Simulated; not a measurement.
A set of 12 reactions (β-hydride elimination), with CCSD(T)/CBS values in kJ/mol:

```tsv
reaction	ΔE
`C[O][InH][O]C` → `C[O][InH2]` + `C=O`	136.4
`CC(C)O[SiH](F)Cl` → `F[SiH2]Cl` + `CC(C)=O`	196.1
`C[NH][Al]([F])[Br]` → `[F][AlH][Br]` + `C=N`	214.7
`C[CH2][SnH2][F]` → `[F][SnH3]` + `C=C`	135.8
`CBC(C)C` → `BC` + `C=CC`	134.1
`C[O][InH][Cl]` → `[Cl][InH2]` + `C=O`	141.9
`C[N](C)[In]([NH2])[NH2]` → `[NH2][InH][NH2]` + `C=NC`	111.9
`C[NH][GeH3]` → GeH₄ + `C=N`	120.2
`C[O][Zn][CH3]` → `[CH3][ZnH]` + `C=O`	151.4
`C[N](C)[Ge][OH]` → `[OH][GeH]` + `C=NC`	202.3
`C[O][Ge]([F])([SH])[Cl]` → `[F][GeH]([SH])[Cl]` + `C=O`	151.5
`CO[SiH](Cl)I` → `Cl[SiH2]I` + `C=O`	213.0
```

Calculated with an electronic-structure code (gas phase, PBE0-D4/def2-TZVP geometries, no zero-point term in ΔE). CCSD(T)/CBS is the MP2 limit (def2-TZVPP, def2-QZVPP) plus CCSD(T) − MP2 in def2-TZVPP, frozen cores. This one scheme is used for every species. Functionals use def2-TZVPP. B3LYP here is the variant with VWN-RPA as its local correlation; programs differ in this. def2 core potentials past Kr. For Br, Ge, I, In, Sn outer-core shells are correlated without core-valence functions, which leaves a few kJ/mol of doubt a bond. Scalar relativity is left out up to krypton. Each species was taken in one conformer, which may not be the lowest.

Q: Give the mean, mean absolute and largest difference (level minus CCSD(T)/CBS, kJ/mol) for: PBE-D4, r2SCAN-D4, PBE0-D4, ωB97X-V, B2PLYP, B3LYP, HF/def2-TZVPP, MP2/def2-TZVPP, SCS-MP2/def2-TZVPP, CCSD/def2-TZVPP, CCSD(T)/def2-TZVPP, MP2/def2-QZVPP, SCS-MP2/def2-QZVPP, HF/CBS(def2). (Best estimate.)

A: the program gave:
| level | mean | mean absolute | largest |
| --- | --- | --- | --- |
| PBE-D4 | -5.3 | 6.8 | -18.0 |
| r2SCAN-D4 | 1.8 | 4.4 | 9.7 |
| PBE0-D4 | 4.8 | 6.2 | 15.8 |
| ωB97X-V | 0.2 | 4.1 | 9.4 |
| B2PLYP | -13.8 | 13.8 | -20.3 |
| B3LYP | -25.9 | 25.9 | -36.8 |
| HF/def2-TZVPP | -33.9 | 33.9 | -46.1 |
| MP2/def2-TZVPP | 6.0 | 6.2 | 13.0 |
| SCS-MP2/def2-TZVPP | -7.3 | 7.3 | -13.0 |
| CCSD/def2-TZVPP | -8.2 | 8.2 | -15.0 |
| CCSD(T)/def2-TZVPP | -6.9 | 6.9 | -12.0 |
| MP2/def2-QZVPP | 10.1 | 10.1 | 16.5 |
| SCS-MP2/def2-QZVPP | -3.6 | 3.6 | -6.5 |
| HF/CBS(def2) | -33.6 | 33.6 | -46.4 |

The largest T1 diagnostic in the set is 0.017, for `C[O][InH2]` (customary mark 0.02).

CCSD(T)/CBS is a level of theory with its own doubt, and the functionals carry their triple-zeta basis error, so these figures describe this set and don't rank the functionals.

Wall times of runs on species here (4 to 16 atoms): PBE-D4/def2-TZVPP single point (30 runs), 0.4 to 9 s each on 2 to 4 threads, plus one NVIDIA H100 GPU for 3 of the runs; wB97X-V/def2-TZVPP single point (30 runs), 0.95 to 28 s each on 2 to 4 threads, plus one NVIDIA H100 GPU for 3 of the runs; MP2/def2-QZVPP single point (20 runs), 2.8 to 37 s each on 2 to 4 threads, plus one NVIDIA H100 GPU for 4 of the runs; PBE0-D4/def2-TZVP vibrational analysis (28 runs), 4 s to 4.9 min each on 2 to 4 threads, plus one NVIDIA H100 GPU for 3 of the runs. They ran on various AMD EPYC and Arm Neoverse processors (where recorded). Some hosts and some GPUs were shared, and the program was a development build.
